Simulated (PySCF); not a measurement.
# Spin–spin couplings to the heavy atom in `O=[N+]([O-])c1ccc(I)cc1`, C6H4INO2

Geometry:
```
atom   x (Å)   y (Å)   z (Å)
  O1  -3.186   0.279   0.154
  N2  -2.601  -0.776   0.050
  O3  -3.125  -1.867   0.014
  C4  -1.136  -0.729  -0.038
  C5  -0.500   0.507  -0.011
  C6   0.888   0.553  -0.091
  C7   1.609  -0.640  -0.194
  I8   3.701  -0.574  -0.305
  C9   0.958  -1.876  -0.220
 C10  -0.430  -1.922  -0.143
 H11  -1.099   1.414   0.071
 H12   1.405   1.513  -0.073
 H13   1.530  -2.802  -0.299
 H14  -0.975  -2.866  -0.159
```

[PySCF 2.14.0: indirect couplings; PBE0/pcJ-1 (dyall-v2z on I), isolated molecule, Gaussian nuclear model, PBE0-D3(BJ)/def2-SVP geometry]

Non-relativistic values:
| coupling | atoms | J (Hz) |
| --- | --- | --- |
| 1J(127I,13C) | I8 – C7 | -176.3 |
| 2J(127I,13C) | I8 – C6/C9 | 6.8 |
| 3J(127I,13C) | I8 – C5/C10 | 3.0 |
| 3J(127I,1H) | I8 – H12/H13 | 3.5 |
| 4J(127I,13C) | I8 – C4 | 0.6 |
| 4J(127I,1H) | I8 – H11/H14 | 0.8 |
| 6J(127I,17O) | I8 – O1/O3 | -1.1 |

Q: What do two-component X2C with spin–orbit coupling give?

A: 
```tsv
coupling	atoms	with spin–orbit (Hz)
1J(127I,13C)	I8 – C7	-214.6
2J(127I,13C)	I8 – C6/C9	2.2
3J(127I,13C)	I8 – C5/C10	1.0
3J(127I,1H)	I8 – H12/H13	3.3
4J(127I,13C)	I8 – C4	1.1
4J(127I,1H)	I8 – H11/H14	0.6
6J(127I,17O)	I8 – O1/O3	-1.0
```

The largest listed coupling, 1J(127I,13C), ends at 1.22 times its non-relativistic value. Equivalent partners are averaged, as under fast rotation. Couplings to strongly quadrupolar nuclei (127I) are seldom resolved in solution.

Of two timed runs behind this (PBE0/pcJ-1 I:dyall-v2z indirect spin-spin coupling; inputs of 14 atoms), the shorter took 7.3 min of wall time and the longer 9.3 min, on one thread of Arm Neoverse V2 or Intel Xeon Platinum 8375C. The hosts were shared, so the times are rough.
